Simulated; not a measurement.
Program: an electronic-structure code.

input.yaml

```yaml
crystal:
  periodic: [false, false, false]
  atoms:
    - { symbol: "N", position_ang: [-0.953721, -1.42313, 0.499879] }
    - { symbol: Si, position_ang: [0.17177, -0.21601, 0.181911] }
    - { symbol: Se, position_ang: [1.985879, -0.534386, 1.478141] }
    - { symbol: O, position_ang: [0.702987, 0.198125, -1.358629] }
    - { symbol: C, position_ang: [0.051573, 1.442982, -1.23152] }
    - { symbol: O, position_ang: [-0.547308, 1.291717, 0.038868] }
    - { symbol: H, position_ang: [-0.711328, -2.331197, 0.853622] }
    - { symbol: H, position_ang: [-1.906687, -1.354895, 0.183777] }
    - { symbol: H, position_ang: [1.207897, -0.98835, 2.629533] }
    - { symbol: H, position_ang: [-0.703002, 1.585902, -2.013028] }
    - { symbol: H, position_ang: [0.76724, 2.272244, -1.241853] }
magnetization:
  spin_polarized: true
  initial_magnetization: 1
basis:
  gaussian: { orbitals: def2-SVP }
hamiltonian:
  xc: { name: BHLYP }
  dispersion: d4
neb:
  order_check: false
  images: 2
  f_tol: 0.03
  max_iterations: 8
  climbing: true
  final_atoms:
    - { symbol: "N", position_ang: [-1.20781999, -1.51526537, 0.39729581] }
    - { symbol: Si, position_ang: [-0.04179038, -0.30675233, 0.34964329] }
    - { symbol: Se, position_ang: [1.33133887, -0.68791769, 2.09127635] }
    - { symbol: O, position_ang: [0.81733665, 0.11725384, -1.03503785] }
    - { symbol: C, position_ang: [0.14356493, 1.35581193, -1.05700537] }
    - { symbol: O, position_ang: [-0.70840623, 1.20498738, 0.05737993] }
    - { symbol: H, position_ang: [-1.06119153, -2.42195186, 0.80371543] }
    - { symbol: H, position_ang: [-2.07733615, -1.43349148, -0.10226077] }
    - { symbol: H, position_ang: [2.46025775, -0.04988915, 1.41997828] }
    - { symbol: H, position_ang: [-0.42829329, 1.4876043, -1.98238084] }
    - { symbol: H, position_ang: [0.83763937, 2.19261242, -0.92190324] }
  initial_path:
    images:
      - { positions_ang: [[-0.953721, -1.42313, 0.499879], [0.17177, -0.21601, 0.181911], [1.985879, -0.534386, 1.478141], [0.702987, 0.198125, -1.358629], [0.051573, 1.442982, -1.23152], [-0.547308, 1.291717, 0.038868], [-0.711328, -2.331197, 0.853622], [-1.906687, -1.354895, 0.183777], [1.207897, -0.98835, 2.629533], [-0.703002, 1.585902, -2.013028], [0.76724, 2.272244, -1.241853]] }
      - { positions_ang: [[-1.06534039, -1.42194766, 0.36525397], [0.08649266, -0.12274377, 0.23926963], [1.64977473, -0.22360443, 1.82443341], [0.79165126, 0.1819383, -1.27767844], [0.08287195, 1.41041357, -1.30109301], [-0.59406288, 1.40016486, -0.05110346], [-0.64758979, -2.29573578, 0.49161822], [-1.73628126, -1.31052227, 0.84315954], [1.34505189, -1.40733079, 2.31807558], [-0.64245291, 1.47947484, -2.11069111], [0.79518476, 2.25289513, -1.32054332]] }
      - { positions_ang: [[-1.15004006, -1.45265945, 0.33105957], [0.01530586, -0.15299122, 0.29518039], [1.43159469, -0.27478166, 2.02881186], [0.82976781, 0.15498125, -1.16981473], [0.11353593, 1.38135688, -1.24292147], [-0.64776229, 1.37125499, -0.04493282], [-0.76421096, -2.3259874, 0.4749827], [-1.79316431, -1.3367211, 0.74781361], [1.76250548, -1.09451051, 1.91489067], [-0.55088334, 1.44670894, -2.10047539], [0.81865122, 2.22635127, -1.2138934]] }
      - { positions_ang: [[-1.20781999, -1.51526537, 0.39729581], [-0.04179038, -0.30675233, 0.34964329], [1.33133887, -0.68791769, 2.09127635], [0.81733665, 0.11725384, -1.03503785], [0.14356493, 1.35581193, -1.05700537], [-0.70840623, 1.20498738, 0.05737993], [-1.06119153, -2.42195186, 0.80371543], [-2.07733615, -1.43349148, -0.10226077], [2.46025775, -0.04988915, 1.41997828], [-0.42829329, 1.4876043, -1.98238084], [0.83763937, 2.19261242, -0.92190324]] }
```

Run as:

```bash
$ dft run input.yaml --threads 2 --pin off --max-ram 3072MiB --backend cpu --events-out ev --progress --plain --runs-dir out
```

Task: What does the program answer?

Result: The input was rejected before any iteration.

```
Error: a molecule whose nuclei and cores have a total charge of 82 cannot have a net charge of 0 together with 1 unpaired electrons
```

Cost: the BHLYP-D4/def2-SVP path search behind this (11 atoms in its input) lasted 0.03 s of wall time on 2 threads of Arm Neoverse V1. The host was shared with other jobs. The program was a development build.
